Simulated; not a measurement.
Input (RPA@PBE/cc-pVQZ):

Input:
```yaml
crystal:
  periodic: [false, false, false]
  atoms:
    - {symbol: B, position_ang: [-0.96835656, 0.06020399, -0.08290159]}
    - {symbol: N, position_ang: [0.62979045, -0.10333295, -0.00929991]}
    - {symbol: H, position_ang: [-1.26015208, 1.19350843, -0.42878227]}
    - {symbol: H, position_ang: [-1.46944059, -0.21032217, 0.99639791]}
    - {symbol: H, position_ang: [0.81895399, -1.07746645, 0.19117144]}
    - {symbol: H, position_ang: [1.35798315, 0.47421006, 0.66652686]}
    - {symbol: H, position_ang: [0.98590517, 0.04238085, -0.94570660]}
basis:
  gaussian:
    orbitals: cc-pVQZ
hamiltonian:
  xc: pbe
total_charge: -1
magnetization: {spin_polarized: false}
correlation: {method: rpa, electrons: outside_noble_gas}
```

Output:

```
WARN dft: RAYON_NUM_THREADS=1 ignored (pool sized by the plan → 1); use --threads N
Functional definition: PBE
integrals: 0.66 GiB planned
1508 factors; integrals over basis functions are off by at most 9.9e-4 eV
mean field: 1.44 GiB planned
mean field evaluation 1: about -2236.5887 eV, gradient 3.8e1 eV
mean field evaluation 2: about -2236.5888 eV, gradient 3.8e1 eV
mean field evaluation 4: about -2242.5214 eV, gradient 1.1e1 eV
mean field evaluation 8: about -2242.9327 eV, gradient 4.2e-1 eV
mean field evaluation 16: about -2242.9278 eV, gradient 1.3e-4 eV
mean field evaluation 32: about -2239.8722 eV, gradient 1.5e1 eV
mean field evaluation 64: about -2242.9311 eV, gradient 4.1e-1 eV
a density is far from that of the atoms, so the factors are made again for it
1548 factors; integrals over basis functions are off by at most 9.8e-4 eV
mean field: 1.44 GiB planned
mean field evaluation 96: about -2242.9276 eV, gradient 4.5e-5 eV
mean field evaluation 128: about -2229.5956 eV, gradient 2.7e1 eV
mean field -2242.92763314 eV, -82.4260702070 hartree, gradient 3.5e-6 eV, S^2 0.000000; 4 other end points of the search recorded, 0 dependent functions left out; unrestricted orbitals would lower it
mean field evaluation 160: about -2229.8291 eV, gradient 1.9e-4 eV
unrestricted determinant -2229.82906761 eV, -81.9447068023 hartree, S^2 0.9427
2 core orbitals not correlated
reference -2228.35177694 eV, -81.8904173716 hartree; 7, 7 occupied and 251, 251 virtual orbitals, 1548 factors
Total energy: -2247.93692313 eV, -82.6101582187 hartree
```
